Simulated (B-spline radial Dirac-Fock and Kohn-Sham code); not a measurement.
**Binding energies of Rf at several levels of theory**

System: the Rf atom in the configuration [Rn] 5f14 6d1 7s2 7p1 (an excited configuration).

The density-functional columns are spherical, spin-unpolarised Dirac-Kohn-Sham results without Breit or QED terms: −ε is minus the orbital energy of the initial state and ΔSCF the difference of two total energies. The reference in the last column comes from ΔSCF Dirac-Fock with Breit, self-energy and vacuum polarisation, finite nucleus, configuration average. All numbers are from an atomic code on a B-spline grid, in eV; a selection of levels is shown. The Kohn-Sham columns are given as differences from the reference. For the 1s level of heavy atoms much of the gap between ΔSCF and the reference is the Breit and QED part, -1144.4 eV here; for other levels the error of the functional can be larger.

| level | LDA −ε − DF | LDA ΔSCF − DF | Dirac-Fock |
| --- | --- | --- | --- |
| 1s | +204.9 | +1160.2 | 156807.6 |
| 2s | -177.4 | +8.1 | 30985.0 |
| 2p1/2 | -73.5 | +176.9 | 29980.8 |
| 2p3/2 | -156.2 | +18.2 | 22879.5 |
| 3s | -129.0 | -75.2 | 8200.2 |
| 3p1/2 | -96.8 | -37.2 | 7739.2 |
| 3p3/2 | -103.8 | -56.5 | 6039.1 |
| 3d3/2 | -77.3 | -18.9 | 5336.5 |
| 3d5/2 | -82.1 | -27.4 | 5023.9 |
| 4s | -77.7 | -55.8 | 2277.5 |
| 4p1/2 | -64.5 | -42.3 | 2060.7 |
| 4p3/2 | -63.0 | -44.1 | 1587.4 |
| 4d3/2 | -46.8 | -27.3 | 1250.3 |
| 4d5/2 | -46.4 | -27.8 | 1168.4 |
| 4f5/2 | -24.5 | -4.2 | 723.3 |
| 4f7/2 | -25.1 | -5.1 | 700.7 |
| 5s | -31.3 | -21.0 | 554.5 |
| 5p1/2 | -25.1 | -14.9 | 461.5 |
| 5p3/2 | -27.9 | -18.8 | 337.2 |
| 5d3/2 | -18.0 | -9.4 | 200.3 |
| 5d5/2 | -18.1 | -9.7 | 181.8 |
| 5f5/2 | -4.6 | +2.5 | 26.31 |
| 5f7/2 | -4.7 | +2.3 | 23.41 |
| 6s | -10.1 | -3.8 | 89.73 |
| 6p1/2 | -5.7 | +0.3 | 58.22 |
| 6p3/2 | -4.7 | +0.5 | 36.64 |
| 6d | -2.6 | +1.1 | 6.86 |
| 7s | -1.3 | +1.8 | 8.75 |
| 7p | -1.7 | +0.5 | 3.95 |

Values without a named source are computed, but for edge energies of neutral atoms, which are taken from tables.
